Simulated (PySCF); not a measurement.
A species of formula C3H12NPSi3 has this rotational fingerprint, computed with PBE0/pcSseg-1 in PySCF (dipole) on a GFN2-xTB geometry, gas phase:

| Property | Result |
| --- | --- |
| Rotational constants | A = 1087, B = 705.1, C = 503.7 MHz |
| Dipole components | \|μa\| = 2.00 D, \|μb\| = 0.06 D, \|μc\| = 0.26 D |
| Inertial defect | -178.59 u·Å² |
| κ | -0.31 |

Question: Which candidate fits, each taken in the one conformer that was computed?
A. `[CH2:1]=[CH:2][SiH2:3][P:4]([SiH3:5])[SiH2:6][N:7]=[CH2:8]` with C1–C2–Si3–P4 130°, C2–Si3–P4–Si5 -70°, Si3–P4–Si6–N7 154°, P4–Si6–N7–C8 104°
B. `[CH3:1][C:2]#[C:3][SiH2:4][N:5]([SiH3:6])[SiH2:7][PH2:8]` with C3–Si4–N5–Si6 118°, Si4–N5–Si7–P8 100°, N5–Si7–P8–H -159° and -66°

Answer: B. It is CC#C[SiH2]N([SiH3])[SiH2]P, an asymmetric top, point group C1. The candidates at the same level (rigid rotor, commonest isotopes):

```tsv
SMILES	A (MHz)	B (MHz)	C (MHz)	μa (D)	μb (D)	μc (D)	Δ (u·Å²)	point group	rotor
CC#C[SiH2]N([SiH3])[SiH2]P	1087	705.1	503.7	2.00	0.06	0.26	-178.59	C1	asymmetric top
C=C[SiH2]P([SiH3])[SiH2]N=C	2007	517.8	443.7	0.66	0.15	0.11	-88.71	C1	near-prolate asymmetric top
```

`C=C[SiH2]P([SiH3])[SiH2]N=C` has A 85 % too high. No structure here is proved a minimum.

Of two timed runs behind this (PBE0/pcSseg-1 NMR shielding; inputs of 20 atoms), the shorter needed 48 s of wall time and the longer 52 s, on one thread of Arm Neoverse V2 (where recorded). Some hosts were shared, so the times are rough.
